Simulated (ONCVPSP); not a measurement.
Transferability test, ONCV potential for uranium

| Item | Value |
| --- | --- |
| Element | U (Z = 92) |
| Generator | ONCVPSP 4.0.1 |
| Type | optimised norm-conserving Vanderbilt (ONCV) |
| Functional | PBEsol |
| Relativity | scalar-relativistic |
| Frozen core | [Xe] 4f14 5d10 |
| Valence charge | 14 |
| Reference configuration | 5f3 6s2 6p6 6d1 7s1.5 7p0.5 |
| Partial waves | 6s+7s: rc 2.50 bohr, ncon 4, nbas 7, qcut 3.7 1/bohr, 2 projectors; 6p+7p: rc 2.95 bohr, ncon 3, nbas 6, qcut 5.1 1/bohr, 2 projectors; 6d: rc 3.20 bohr, ncon 3, nbas 8, qcut 5.2 1/bohr, 2 projectors, debl 1.2 Ha; 5f: rc 1.40 bohr, ncon 3, nbas 6, qcut 6.9 1/bohr, local |
| Local potential | the f channel |
| Core correction | Teter function, parameters optimised by the program |

Energies are relative to the spin-unpolarised reference configuration 5f3 6s2 6p6 6d1 7s1.5 7p0.5; without spin polarisation the order of configurations can differ from experiment.

| valence configuration | charge | ΔE all-electron (eV) | error AE − PS (meV) |
| --- | --- | --- | --- |
| 5f3 6s2 6p6 6d1 7s1 7p0 | +1 | 5.154 | -3.2 |
| 5f3 6s2 6p6 6d1 7s0 7p0 | +2 | 17.187 | -12 |

**Question.** What are ΔE and the potential's error for 5f3 6s2 6p6 6d1 7s2 7p0?

**Answer.** ΔE = -1.592 eV all-electron; the error (AE − PS) is +0.6 meV.

**Question.** What are ΔE and the potential's error for 5f3 6s2 6p6 6d1.5 7s1.5 7p0?

**Answer.** ΔE = -0.615 eV all-electron; the error (AE − PS) is -1.4 meV.

Levels in the configuration 5f3 6s2 6p6 6d1 7s0 7p0:

| level | all-electron (eV) | pseudo (eV) |
| --- | --- | --- |
| 5f | -16.359 | -16.386 |
| 6s | -61.023 | -61.060 |
| 6p | -36.306 | -36.305 |
| 6d | -14.159 | -14.153 |

Note: ghosts flagged at negative energy: s at -169.0 eV, p at -17.1 eV; GHOST(+) flagged for d at 89.9 eV. A true bound ghost makes a file unfit for plane-wave use.

The ONCVPSP run behind this took 12 s of wall time on one thread (processor not recorded).
